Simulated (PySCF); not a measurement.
Isomers of C8H9NO, mass 135.068 u with the commonest isotopes. Theory: PBE0/pcSseg-1 in PySCF (dipole) on a GFN2-xTB geometry, gas phase. One conformer each, none proved a minimum here; rigid rotors.

Problem. Order these by rotational constant B, largest first.
A. `C1([C@@H]2CC[C@H]1[C@@H](C2)C#N)=O`
B. `[CH3:1][O:2][C@@:3]12[CH2:4][CH:5]=[C:6]([C:7]#[N:8])[C@@H:9]1[CH2:10]2` with C1–O2–C3–C4 77°
C. `[NH2:1][C:2](=[O:3])[CH:4]1[CH:5]=[CH:6][CH:7]=[CH:8][CH:9]=[CH:10]1` with H–N1–C2–O3 -1° and -178°, N1–C2–C4–C5 -72°, C2–C4–C5–C6 167°, C5–C6–C7–C8 35°, C7–C8–C9–C10 -34°, C2–C4–C10–C9 -168°
D. `[CH2:1]=[N:2][c:3]1[cH:4][cH:5][c:6]([O:7][CH3:8])[cH:9][cH:10]1` with C1–N2–C3–C4 41°, C5–C6–O7–C8 180°
E. `[CH2:1]=[C:2]1[CH:3]=[CH:4]/[C:5]1=[CH:6]/[NH:7][C:8]([CH3:9])=[O:10]` with C5–C6–N7–C8 180°, C6–N7–C8–C9 180°
F. `[CH2:1]=[CH:2]/[CH:3]=[C:4](\[O:5][CH3:6])[C:7](=[CH2:8])[C:9]#[N:10]` with C1–C2–C3–C4 -179°, C3–C4–O5–C6 105°, C3–C4–C7–C8 164°

Solution. A (1211 MHz), F (1045 MHz), C (977.5 MHz), B (794.8 MHz), D (721.7 MHz), E (688.1 MHz).

Problem. Order these by rotational constant C, largest first.
A. `[O-:1][n+:2]1[cH:3][cH:4][cH:5][c:6]([CH:7]2[CH2:8][CH2:9]2)[cH:10]1` with C5–C6–C7–C8 145°
B. `N#C[C@@H]1C[C@H]2CC[C@@H]1C2=O`
C. `[CH2:1]=[N:2][c:3]1[cH:4][cH:5][c:6]([O:7][CH3:8])[cH:9][cH:10]1` with C1–N2–C3–C4 41°, C5–C6–O7–C8 180°
D. `[NH2:1][C:2](=[O:3])[CH:4]1[CH:5]=[CH:6][CH:7]=[CH:8][CH:9]=[CH:10]1` with H–N1–C2–O3 -1° and -178°, N1–C2–C4–C5 -72°, C2–C4–C5–C6 167°, C5–C6–C7–C8 35°, C7–C8–C9–C10 -34°, C2–C4–C10–C9 -168°
E. `[CH2:1]=[CH:2]/[CH:3]=[C:4](\[O:5][CH3:6])[C:7](=[CH2:8])[C:9]#[N:10]` with C1–C2–C3–C4 -179°, C3–C4–O5–C6 105°, C3–C4–C7–C8 164°
F. `[CH3:1][O:2][C@@:3]12[CH2:4][CH:5]=[C:6]([C:7]#[N:8])[C@@H:9]1[CH2:10]2` with C1–O2–C3–C4 77°
G. `[CH2:1]=[C:2]1[CH:3]=[CH:4]/[C:5]1=[CH:6]/[NH:7][C:8]([CH3:9])=[O:10]` with C5–C6–N7–C8 180°, C6–N7–C8–C9 180°

Solution. B (1077 MHz), D (799.9 MHz), A (760.1 MHz), F (727.3 MHz), E (679.8 MHz), C (634.3 MHz), G (567.9 MHz).

Problem. Order these by dipole moment, smallest first.
A. `[CH3:1][O:2][C@@:3]12[CH2:4][CH:5]=[C:6]([C:7]#[N:8])[C@@H:9]1[CH2:10]2` with C1–O2–C3–C4 77°
B. `[O-:1][n+:2]1[cH:3][cH:4][cH:5][c:6]([CH:7]2[CH2:8][CH2:9]2)[cH:10]1` with C5–C6–C7–C8 145°
C. `[CH2:1]=[C:2]1[CH:3]=[CH:4]/[C:5]1=[CH:6]/[NH:7][C:8]([CH3:9])=[O:10]` with C5–C6–N7–C8 180°, C6–N7–C8–C9 180°
D. `N#C[C@@H]1C[C@H]2CC[C@@H]1C2=O`
E. `[NH2:1][C:2](=[O:3])[CH:4]1[CH:5]=[CH:6][CH:7]=[CH:8][CH:9]=[CH:10]1` with H–N1–C2–O3 -1° and -178°, N1–C2–C4–C5 -72°, C2–C4–C5–C6 167°, C5–C6–C7–C8 35°, C7–C8–C9–C10 -34°, C2–C4–C10–C9 -168°
F. `[CH2:1]=[N:2][c:3]1[cH:4][cH:5][c:6]([O:7][CH3:8])[cH:9][cH:10]1` with C1–N2–C3–C4 41°, C5–C6–O7–C8 180°
G. `[CH2:1]=[CH:2]/[CH:3]=[C:4](\[O:5][CH3:6])[C:7](=[CH2:8])[C:9]#[N:10]` with C1–C2–C3–C4 -179°, C3–C4–O5–C6 105°, C3–C4–C7–C8 164°

Solution. F (1.37 D), C (3.11 D), E (3.49 D), G (3.65 D), B (4.40 D), A (5.44 D), D (5.80 D).

```tsv
SMILES	point group	Ia (u·Å²)	Ib (u·Å²)	Ic (u·Å²)	κ	μa (D)	μb (D)	μc (D)
N#C[C@@H]1C[C@H]2CC[C@@H]1C2=O	C1	221.85	417.15	469.43	-0.78	4.06	4.14	0.02
NC(=O)C1C=CC=CC=C1	C1	181.29	517.03	631.83	-0.82	0.97	3.02	1.46
C=Nc1ccc(OC)cc1	C1	108.01	700.28	796.74	-0.96	0.98	0.04	0.96
CO[C@@]12CC=C(C#N)[C@@H]1C2	C1	130.56	635.85	694.83	-0.96	4.93	1.61	1.63
C=C/C=C(\OC)C(=C)C#N	C1	311.55	483.44	743.40	-0.22	1.08	3.47	0.34
C=C1C=C/C1=C/NC(C)=O	Cs	158.57	734.48	889.90	-0.91	1.48	2.73	0.01
[O-][n+]1cccc(C2CC2)c1	Cs	191.04	513.33	664.89	-0.76	2.84	3.36	0.00
```

Time and hardware: 7 timed runs behind this (PBE0/pcSseg-1 NMR shielding; inputs of 19 atoms) took 29 to 75 s of wall time each (median 42 s), on one thread of various Arm Neoverse and Intel Xeon processors (where recorded). Some hosts were shared with other jobs.
